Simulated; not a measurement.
Consider the ligand exchange at the Al–N bond: `C=[CH][AlH][NH2]` + H–F → `C=[CH][AlH][F]` + NH₃.

Gas-phase electronic energies from the program, PBE0-D4/def2-TZVP geometries. CBS: MP2 limit from def2 TZ/QZ plus the TZ coupled-cluster correction, frozen cores. This one scheme is used for every species. DFT in def2-TZVPP. HSE06 is defined as in plane-wave codes. Each species was taken in one conformer, which may not be the lowest.

```
         level  ΔE (kcal/mol)  difference from CCSD(T)/CBS
   LDA (SPW92)          -21.8                          1.5
     revPBE-D4          -22.3                          1.0
      HSE06-D4          -22.8                          0.5
  CAM-B3LYP-D4          -24.5                         -1.2
           PBE          -23.7                         -0.4
          BLYP          -25.6                         -2.3
        r2SCAN          -24.4                         -1.1
          PBE0          -23.6                         -0.3
         HSE06          -23.5                         -0.2
     CAM-B3LYP          -25.3                         -2.0
   HF/def2-SVP          -26.3                         -3.0
 CCSD/def2-SVP          -24.9                         -1.6
 HF/def2-TZVPP          -26.3                         -3.0
MP2/def2-QZVPP          -23.4                         -0.1
  HF/CBS(def2)          -26.7                         -3.4
 MP2/CBS(def2)          -23.3                          0.0
   CCSD(T)/CBS          -23.3                            0
```

Largest T1 diagnostic among the species: 0.012.

In def2-TZVPP, CCSD(T) changes the Hartree–Fock value by +2.9 kcal/mol (the triples alone add +0.4 kcal/mol) and MP2 changes it by +3.0 kcal/mol. Leaving LDA and LC-ωPBE aside and taking each functional with its dispersion term where it has one, the values, not all of them listed here, spread over 2.9 kcal/mol, from B97M-V to revPBE-D4. LDA lies +1.9 kcal/mol from PBE without D4. The D4 term adds +1.3 kcal/mol with B3LYP and +0.7 kcal/mol with PBE0; it sums over pairs of atoms, weighted by their polarisabilities, and B3LYP, whose exchange is more repulsive, gets the larger term.

B3LYP here is the variant with VWN-RPA as its local correlation; programs differ in this.

CCSD(T)/CBS has its own doubt, a few kJ/mol and more with outer-core shells, so smaller differences from it don't rank the levels.

Wall times of runs on species here (2 to 10 atoms): revPBE-D4/def2-TZVPP single point (4 runs), 0.15 to 2.5 s each; PBE-D4/def2-TZVPP single point (4 runs), 0.2 to 3.1 s each; B3LYP-D4/def2-TZVPP single point (4 runs), 0.25 to 5 s each; B97M-V/def2-TZVPP single point (4 runs), 0.45 to 11 s each; PBE0-D4/def2-TZVP relaxation (4 runs), 0.76 to 83 s each; PBE0-D4/def2-TZVP vibrational analysis (4 runs), 1.2 s to 2.6 min each. They ran on 2 threads of AMD EPYC 7R13 or Arm Neoverse V1 (where recorded). Some hosts were shared, so the times are rough. The program was a development build.
